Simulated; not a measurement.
Reactions of `O=COC=S`.

Computed with an electronic-structure code on PBE0-D4/def2-TZVP structures; ΔE is electronic, products minus reactants. CCSD(T)/CBS is the MP2 limit (def2-TZVPP, def2-QZVPP) plus CCSD(T) − MP2 in def2-TZVPP, frozen cores. This one scheme is used for every species, atoms too. No spin–orbit coupling; open shells (•) take unrestricted orbitals. Spin–orbit coupling would lower the free atoms: a little for C, O, S. def2 core potentials past Kr. Bonds to In are less sure, by a few kJ/mol each and by 10 to 20 or more in all where they break to atoms, as the def2 sets lack core-valence functions. Each species was taken in one conformer, which may not be the lowest.

| reaction | HF/CBS(def2) (eV) | MP2/CBS(def2) (eV) |
| --- | --- | --- |
| `O=COC=S` + `N[SiH3]` → `O=CN[SiH3]` + `OC=S` | -0.36 | -0.41 |
| `O=COC=S` + `C=C(O)O` → `C=C(O)OC=S` + `O=CO` | -0.08 | -0.11 |
| `O=COC=S` → 2 C• + 2 H• + 2 O• + S• | 19.66 | 31.65 |
| `O=COC=S` + `O[SiH2]S` → `O=CS[SiH2]O` + `OC=S` | 0.24 | -0.05 |
| `O=COC=S` + `[NH2][InH2]` → `S=C[NH][InH2]` + `O=CO` | -1.01 | -0.97 |

Problem. Give the CCSD(T)/CBS values in the same order. (Estimate.)

Solution. The calculation gave: -0.38, -0.10, 30.37, 0.00, -0.93 eV.

Largest T1 diagnostic: 0.018, for `S=C[NH][InH2]`.

Wall times of runs on species here (5 to 10 atoms): PBE0-D4/def2-TZVPP single point (11 runs), 0.6 to 4.7 s each; PBE0-D4/def2-TZVP vibrational analysis (9 runs), 15 s to 1.9 min each. They ran on 2 to 4 threads of various AMD EPYC, Arm Neoverse and Intel Xeon processors (where recorded). Some hosts were shared with other jobs. The program was a development build.
